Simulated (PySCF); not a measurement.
I$_{2}$Sn, charge -1, doublet, geometry from GFN2-xTB (such geometries of metal compounds can be far from the true shape) (a state made from the parent by changing its charge; the spin is typed, not shown lowest) (core potentials on I, Sn); PBE0/def2-SVP, COSMO(2-propanol) (PySCF).

PySCF was given this input:
```python
from pyscf import gto, scf, dft, solvent

mol = gto.M(
    atom='''
Sn    0.034956    0.016413    1.211152
I     1.128029   -1.930600   -0.578273
I    -1.161007    1.915116   -0.564324
''',
    basis='def2-svp',
    ecp={'I': 'def2-svp', 'Sn': 'def2-svp'},
    charge=-1,
    spin=1,
    verbose=3,
)

mf = dft.UKS(mol)
mf.xc = 'pbe0'
mf = mf.PCM()
mf.with_solvent.method = 'COSMO'
mf.with_solvent.eps = 19.264
mf.kernel()
mf.analyze()
```

Question: Write the output that PySCF gives for this input, abridged.

Answer: 
```
WARN: PCM is an experimental feature. It is still in testing.
Features and APIs may be changed in the future.

converged SCF energy = -809.98089403639  <S^2> = 0.75374081  2S+1 = 2.0037373
**** MO energy ****
                             alpha | beta                alpha | beta
MO #1   energy= -6.84750498721929  | -6.8473700089582   occ= 1 | 1
MO #2   energy= -6.84749566666583  | -6.84736072645172  occ= 1 | 1
MO #3   energy= -5.11243697723512  | -5.11062489830391  occ= 1 | 1
MO #4   energy= -4.85889535139078  | -4.85896917569227  occ= 1 | 1
MO #5   energy= -4.85888621552489  | -4.85896007301943  occ= 1 | 1
MO #6   energy= -4.85324446403691  | -4.85321044300567  occ= 1 | 1
MO #7   energy= -4.85323454530209  | -4.85320054333563  occ= 1 | 1
MO #8   energy= -4.85312190436838  | -4.85267835970098  occ= 1 | 1
MO #9   energy= -4.8531125813417   | -4.8526690977521   occ= 1 | 1
MO #10  energy= -3.44603669973139  | -3.44562845297667  occ= 1 | 1
MO #11  energy= -3.44499049400892  | -3.44462275632414  occ= 1 | 1
MO #12  energy= -3.44094612571874  | -3.43617761358099  occ= 1 | 1
MO #13  energy= -1.88614752124657  | -1.88616592634082  occ= 1 | 1
MO #14  energy= -1.88613013164652  | -1.8861490828097   occ= 1 | 1
MO #15  energy= -1.8842759769407   | -1.88434762192287  occ= 1 | 1
MO #16  energy= -1.88426506680341  | -1.88433632644595  occ= 1 | 1
MO #17  energy= -1.8841352482696   | -1.88388987472671  occ= 1 | 1
MO #18  energy= -1.8841331666073   | -1.88388829036216  occ= 1 | 1
MO #19  energy= -1.87926404982894  | -1.87897562116659  occ= 1 | 1
MO #20  energy= -1.87925486409938  | -1.87896677228236  occ= 1 | 1
MO #21  energy= -1.87925243449319  | -1.87896571486177  occ= 1 | 1
MO #22  energy= -1.87924307478175  | -1.87895168464785  occ= 1 | 1
MO #23  energy= -1.01043932407637  | -1.00993374679963  occ= 1 | 1
MO #24  energy= -1.0091082843657   | -1.00855267873079  occ= 1 | 1
MO #25  energy= -1.00513712137587  | -1.00089607631905  occ= 1 | 1
MO #26  energy= -1.0041803059881   | -0.99995422953905  occ= 1 | 1
MO #27  energy= -1.00360730930721  | -0.998312908103132 occ= 1 | 1
MO #28  energy= -0.662030581407232 | -0.66025080044245  occ= 1 | 1
MO #29  energy= -0.653289371560764 | -0.652310841993143 occ= 1 | 1
MO #30  energy= -0.430124049712903 | -0.407554905247021 occ= 1 | 1
MO #31  energy= -0.287155613416664 | -0.28484935576091  occ= 1 | 1
MO #32  energy= -0.263661915290283 | -0.261462363962988 occ= 1 | 1
MO #33  energy= -0.260954482191877 | -0.252674004370361 occ= 1 | 1
MO #34  energy= -0.246910125590889 | -0.243046662305521 occ= 1 | 1
MO #35  energy= -0.239196932328785 | -0.239103176471322 occ= 1 | 1
MO #36  energy= -0.22732688908243  | -0.220373840165378 occ= 1 | 1
MO #37  energy= -0.141410308941174 | -0.0422823499586578 occ= 1 | 0
MO #38  energy= -0.0238238981712753 | -0.0131599690815429 occ= 0 | 0
MO #39  energy= -0.00830389548482291 | 0.00133770384466203 occ= 0 | 0
MO #40  energy= 0.174384215107123  | 0.19227470917835   occ= 0 | 0
MO #41  energy= 0.220812082282989  | 0.225315500501494  occ= 0 | 0
MO #42  energy= 0.246197837686009  | 0.252882306415111  occ= 0 | 0
MO #43  energy= 0.261606776662906  | 0.291907293405257  occ= 0 | 0
MO #44  energy= 0.298957644704424  | 0.302400061386486  occ= 0 | 0
MO #45  energy= 0.305285428634172  | 0.322707037930899  occ= 0 | 0

WARN: System has nonzero charge -1; the dipole moment is origin-dependent.
Location of origin: [0. 0. 0.]

Dipole moment(X, Y, Z, Debye):  0.05879,  0.02745,  2.02129
```
